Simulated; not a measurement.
Harmonic frequencies (cm⁻¹) at PBE0-D4/def2-TZVP from the program: 212, 428, 488, 529, 555, 650, 696, 786, 841, 874, 911, 970, 980, 1040, 1072, 1100, 1168, 1195, 1290, 1354, 1381, 1516, 1522, 1612, 1688, 3210, 3216, 3234, 3259, 3260.

Question: Which molecule is it?
A. `Oc1cccnc1`
B. `O=Cc1ccc[nH]1`
C. `Oc1ccncc1`
D. `[O-][n+]1ccccc1`

Answer: D.

Wall-clock times of runs on species here: PBE0-D4/def2-TZVP vibrational analysis (4 runs), 2 to 4.9 min each. They ran on 2 to 4 threads of AMD EPYC 7R13 or Intel Xeon, plus one NVIDIA H100 GPU for one of the runs. Shared hosts and GPUs; development build.
